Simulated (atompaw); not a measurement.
PBE PAW (atompaw) dataset for vanadium (V), scalar-relativistic all-electron reference.

* Element: V (Z = 23)
* Generator: atompaw 4.2.0.5
* Type: PAW
* Functional: PBE
* Relativity: scalar-relativistic
* Frozen core: [Ne]
* Valence charge: 13
* Reference configuration: 3s2 3p6 3d3 4s2 4p0
* Partial waves: 3s (bound); 4s (bound); 3p (bound); 4p (bound, empty); 3d (bound); 3d channel at 4 Ry
* Local potential: bessel scheme, radius 1.65 bohr
* Core correction: smooth core density matched at 1.25 bohr
* Augmentation charge: sinc compensation charge, radius 1.85 bohr; PAW radius 1.95 bohr; waves and projectors: bloechl

All-electron outer shells of the reference configuration (PBE, scalar-relativistic, ld1.x):

```json
{"shell": "2s", "level (eV)": "-602.64", "outermost node (bohr)": "0.09", "outermost maximum (bohr)": "0.26"}
{"shell": "2p", "level (eV)": "-503.16", "outermost node (bohr)": "–", "outermost maximum (bohr)": "0.21"}
{"shell": "3s", "level (eV)": "-70.24", "outermost node (bohr)": "0.38", "outermost maximum (bohr)": "0.82"}
{"shell": "3p", "level (eV)": "-44.04", "outermost node (bohr)": "0.35", "outermost maximum (bohr)": "0.84"}
{"shell": "3d", "level (eV)": "-5.16", "outermost node (bohr)": "–", "outermost maximum (bohr)": "0.90"}
{"shell": "4s", "level (eV)": "-4.70", "outermost node (bohr)": "1.17", "outermost maximum (bohr)": "2.76"}
{"shell": "4p", "level (eV)": "-1.44", "outermost node (bohr)": "1.30", "outermost maximum (bohr)": "3.63"}
```

Problem. Does this generation succeed?

Solution. No. atompaw 4.2.0.5 stopped with "atompaw: terminating projector 1000": the iteration for the Blöchl projector did not settle.

Cost: the atompaw run behind this lasted 7.7 s of wall time on one thread (processor not recorded).
